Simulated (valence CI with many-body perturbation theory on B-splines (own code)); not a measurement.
**Energy levels of Fr37+**

Level of theory: configuration interaction combined with many-body perturbation theory (CI+MBPT): four valence electrons over a frozen Dirac-Fock core [Kr] 4d10, radial functions for each j: 7 s, 7 p, 7 d, 7 f, 4 g, 2 h, with the one-electron correlation potential Σ1, the two-electron term Σ2, the three-electron term Σ3, Breit, model QED; selected CI, second order for the rest, scaled by the run's own slope (own B-spline code, finite nucleus).

No measured spectrum was set against this ion. As an estimate, large intervals hold to a few tenths of a per cent, small ones and those within an open d or f shell to about a per cent. Excitations out of the core, of the other parity, are not computed and may begin above about 222 eV (a cautious bound); beyond it only levels of the ground parity were kept, without lifetimes.

Levels 46 to 90 of 123, with energies above the lowest level, (4f5/2^4) J=4. "Leading %" is the weight of the configuration and term that name the level; weights of strongly mixed levels are sums over their largest components and can fall short. In the jj column 3d3/2^4 stands for four electrons in 3d with j = 3/2. Lifetimes count E1, E2, E3, M1 and M2 decay at the calculated energies, and are blank where another channel may lead or the interval is too uncertain; long ones can be off by a factor of two.

```
No.  Configuration  Term   J  E (cm⁻¹)  Leading %  Lifetime  Second component              Leading jj
 46            4f⁴    ⁵I   8    238380         38   54.3 μs       28 % 4f⁴ ³M    4f5/2 4f7/2^3 (74 %)
 47            4f⁴    ³H   5    242470         57    175 μs       20 % 4f⁴ ³G  4f5/2^2 4f7/2^2 (83 %)
 48            4f⁴    ³G   4    243120         50   75.6 μs       14 % 4f⁴ ³H  4f5/2^2 4f7/2^2 (64 %)
 49            4f⁴    ³F   3    243300         44    134 μs       32 % 4f⁴ ³G  4f5/2^2 4f7/2^2 (73 %)
 50            4f⁴    ³I   5    246100         41    110 μs       23 % 4f⁴ ¹H  4f5/2^2 4f7/2^2 (46 %)
 51            4f⁴    ³F   2    254590         44   76.9 μs       21 % 4f⁴ ¹D  4f5/2^2 4f7/2^2 (67 %)
 52            4f⁴    ³G   3    256450         34   98.7 μs       30 % 4f⁴ ⁵D  4f5/2^2 4f7/2^2 (63 %)
 53            4f⁴    ⁵D   0    262870         49   37.5 μs       30 % 4f⁴ ³P  4f5/2^2 4f7/2^2 (84 %)
 54            4f⁴    ¹L   8    263150         52    391 μs       47 % 4f⁴ ³K  4f5/2^2 4f7/2^2 (96 %)
 55            4f⁴    ³D   1    268010         54   42.0 μs       34 % 4f⁴ ³P    4f5/2 4f7/2^3 (96 %)
 56            4f⁴    ³K   7    268420         66    215 μs       32 % 4f⁴ ³I  4f5/2^2 4f7/2^2 (96 %)
 57            4f⁴    ³L   9    268730         69   95.0 μs       31 % 4f⁴ ³M    4f5/2 4f7/2^3 (99 %)
 58            4f⁴    ³F   3    269740         50   58.5 μs       31 % 4f⁴ ³D    4f5/2 4f7/2^3 (78 %)
 59            4f⁴    ³G   4    271030         54   52.7 μs       18 % 4f⁴ ³H    4f5/2 4f7/2^3 (57 %)
 60            4f⁴    ³F   2    271080         36   57.4 μs       35 % 4f⁴ ³P    4f5/2 4f7/2^3 (78 %)
 61            4f⁴    ³H   6    272480         51   96.1 μs       22 % 4f⁴ ³I    4f5/2 4f7/2^3 (62 %)
 62            4f⁴    ³H   5    276570         46   61.1 μs       31 % 4f⁴ ³G  4f5/2^2 4f7/2^2 (55 %)
 63            4f⁴    ³G   5    279560         29   58.8 μs       25 % 4f⁴ ³I    4f5/2 4f7/2^3 (66 %)
 64            4f⁴    ¹G   4    280540         31   87.3 μs       24 % 4f⁴ ³F  4f5/2^2 4f7/2^2 (52 %)
 65            4f⁴    ³I   6    286350         34    126 μs       33 % 4f⁴ ³H  4f5/2^2 4f7/2^2 (57 %)
 66            4f⁴    ³F   3    286650         49   73.2 μs       27 % 4f⁴ ³D  4f5/2^2 4f7/2^2 (56 %)
 67            4f⁴    ¹D   2    293800         29   90.0 μs       25 % 4f⁴ ³P  4f5/2^2 4f7/2^2 (47 %)
 68            4f⁴    ¹K   7    294010         49   78.2 μs       44 % 4f⁴ ³I    4f5/2 4f7/2^3 (94 %)
 69            4f⁴    ³P   1    299190         60   54.7 μs       23 % 4f⁴ ³D  4f5/2^2 4f7/2^2 (74 %)
 70            4f⁴    ³F   4    301400         32   60.9 μs       17 % 4f⁴ ³H    4f5/2 4f7/2^3 (59 %)
 71            4f⁴    ¹N  10    302380         63   88.3 μs       37 % 4f⁴ ³M    4f5/2 4f7/2^3 (88 %)
 72            4f⁴    ¹G   4    309750         38   84.5 μs       31 % 4f⁴ ³F    4f5/2 4f7/2^3 (67 %)
 73            4f⁴    ³H   6    311560         40   54.2 μs       22 % 4f⁴ ⁵G    4f5/2 4f7/2^3 (58 %)
 74            4f⁴    ³D   2    317260         35   76.2 μs       33 % 4f⁴ ¹D    4f5/2 4f7/2^3 (50 %)
 75            4f⁴    ¹I   6    319640         41   90.7 μs       28 % 4f⁴ ³I    4f5/2 4f7/2^3 (77 %)
 76            4f⁴    ³H   5    319650         36   41.3 μs       29 % 4f⁴ ³G    4f5/2 4f7/2^3 (69 %)
 77            4f⁴    ³H   4    320080         29   49.0 μs       21 % 4f⁴ ³G    4f5/2 4f7/2^3 (63 %)
 78            4f⁴    ³G   3    320110         59   37.5 μs       29 % 4f⁴ ³F    4f5/2 4f7/2^3 (78 %)
 79            4f⁴    ³K   8    324810         43   36.5 μs       28 % 4f⁴ ¹L          4f7/2^4 (84 %)
 80            4f⁴    ³G   5    326830         50   65.5 μs       33 % 4f⁴ ³H    4f5/2 4f7/2^3 (55 %)
 81            4f⁴    ¹D   2    336070         37   49.8 μs       29 % 4f⁴ ³F  4f5/2^2 4f7/2^2 (50 %)
 82            4f⁴    ³G   3    336860         39   44.8 μs       24 % 4f⁴ ³F    4f5/2 4f7/2^3 (72 %)
 83            4f⁴    ³K   8    339550         49   74.9 μs       45 % 4f⁴ ¹L    4f5/2 4f7/2^3 (91 %)
 84            4f⁴    ³I   7    349560         66                 25 % 4f⁴ ³K    4f5/2 4f7/2^3 (94 %)
 85            4f⁴    ³F   4    354200         44   68.6 μs       34 % 4f⁴ ¹G  4f5/2^2 4f7/2^2 (49 %)
 86            4f⁴    ³H   6    358580         48    105 μs       38 % 4f⁴ ¹I  4f5/2^2 4f7/2^2 (75 %)
 87            4f⁴    ³G   5    360660         43                 24 % 4f⁴ ¹H          4f7/2^4 (62 %)
 88            4f⁴    ¹D   2    362010         30                 24 % 4f⁴ ³F          4f7/2^4 (84 %)
 89            4f⁴    ³H   4    372990         43   41.1 μs       30 % 4f⁴ ³F  4f5/2^2 4f7/2^2 (39 %)
 90            4f⁴    ¹F   3    377770         56   68.5 μs       31 % 4f⁴ ³D    4f5/2 4f7/2^3 (86 %)
```

Where two levels of one J and parity lie close, their mixing, g and order are uncertain.

Cost: the run behind this took 3.6 min of wall time on one thread of Intel Xeon at 2.3 GHz. The host was shared with other jobs.
